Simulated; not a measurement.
The numbers below are computed, except where a source is named.
Exchange energies: the exact (Fock) value of the Kohn-Sham orbitals and density-functional approximations, as 100 (|E| - |E exact|)/|E exact|, negative where the magnitude is too small. Species: Cd2+ [Kr] 4d10; Cs4+ [Kr] 4d10 5s2 5p3; Tb4+ [Xe] 4f7; Ar3+ [Ne] 3s2 3p3; Mn+ [Ar] 3d5 4s1. Level of theory: non-relativistic Kohn-Sham, exchange-only LDA, spin-polarised, spherical densities, point nucleus (a radial shooting solver on a logarithmic mesh with Libxc functionals). Every spin shell is full or empty, so the densities are truly spherical. Functionals are evaluated on that one density, not self-consistently.

| functional | Cd2+ | Cs4+ | Tb4+ | Ar3+ | Mn+ |
|---|---|---|---|---|---|
| exact (hartree) | -148.329 | -182.766 | -241.239 | -28.9482 | -50.6717 |
| LDA | -4.94 | -4.69 | -4.20 | -7.77 | -6.41 |
| RPBE | -0.23 | -0.24 | -0.14 | -0.01 | +0.11 |
| PW86 | -0.18 | -0.24 | -0.22 | +0.45 | +0.48 |
| OPTX | +1.20 | +1.33 | +1.67 | +0.10 | +0.64 |
| WC | -0.88 | -0.83 | -0.64 | -1.55 | -1.02 |
| SOGGA | -2.31 | -2.21 | -1.94 | -3.46 | -2.78 |
| B86b | 0.00 | -0.01 | +0.09 | +0.07 | +0.28 |
| G96 | +0.35 | +0.36 | +0.51 | +0.11 | +0.43 |
| EV93 | -0.26 | -0.34 | -0.34 | +1.10 | +0.66 |
| TPSS | -0.27 | -0.32 | -0.29 | +0.19 | +0.26 |
| Tao-Mo | -0.80 | -0.82 | -0.75 | -0.19 | -0.25 |
| TASK | -2.24 | -2.19 | -1.97 | -2.97 | -2.64 |

Cost: 5 timed runs behind this took 0.12 to 0.25 s of wall time each (median 0.2 s), on one thread (processor not recorded).
